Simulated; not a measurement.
Ge5C⁻. Charge -1, multiplicity 2. Geometry PBE-D4/def2-SVP, that of the neutral singlet; atoms count from 1.

```xyz
6

Ge    1.714   -0.686    0.606
Ge   -0.550   -1.814   -0.440
Ge    0.355    1.667    0.940
Ge    0.568    0.429   -1.454
Ge   -1.801    0.620   -0.382
C    -0.285   -0.215    0.729
```

The highest occupied level of the charge -1 doublet lies above zero (up to 0.93 eV). By energy differences its removal costs 0.63 eV (vertical, to the charge 0 singlet, at PBE0-D4/def2-SVP); self-interaction error and the lack of diffuse functions both raise the level. The structure comes from a short search, and lower isomers may exist.

**Question.** Estimate the Mulliken populations from the PBE0/def2-SVP orbitals of the program.

**Answer.** 
| atom | charge (e) | spin (α − β) |
| --- | --- | --- |
| Ge1 | -0.11 | 0.36 |
| Ge2 | 0.00 | 0.13 |
| Ge3 | 0.00 | 0.14 |
| Ge4 | -0.19 | -0.02 |
| Ge5 | -0.11 | 0.36 |
| C6 | -0.60 | 0.03 |
Mulliken values and Mayer orders depend strongly on the basis.

**Question.** Where does the spin sit?

**Answer.** Summed by element: Ge 0.97, C 0.03, of 1 unpaired in all. Largest on single atoms: Ge5 0.36, Ge1 0.36, Ge3 0.14.

**Question.** And the Mayer bond orders between bonded heavy atoms (over 0.3)?

**Answer.** Ge1–Ge3 0.66 (2.74 Å); Ge1–Ge4 0.59 (2.61 Å); Ge1–C6 0.66 (2.06 Å); Ge2–Ge4 0.57 (2.70 Å); Ge2–Ge5 0.66 (2.74 Å); Ge2–C6 0.78 (2.00 Å); Ge3–Ge4 0.57 (2.70 Å); Ge3–C6 0.78 (2.00 Å); Ge4–Ge5 0.59 (2.61 Å); Ge5–C6 0.66 (2.06 Å). Values over 0.3 also appear between atoms too far apart for a bond (Ge1–Ge5 0.39 at 3.88 Å; Ge2–Ge3 0.38 at 3.85 Å; Ge4–C6 0.48 at 2.43 Å); they arise where an orbital or an unpaired electron spreads over both atoms.
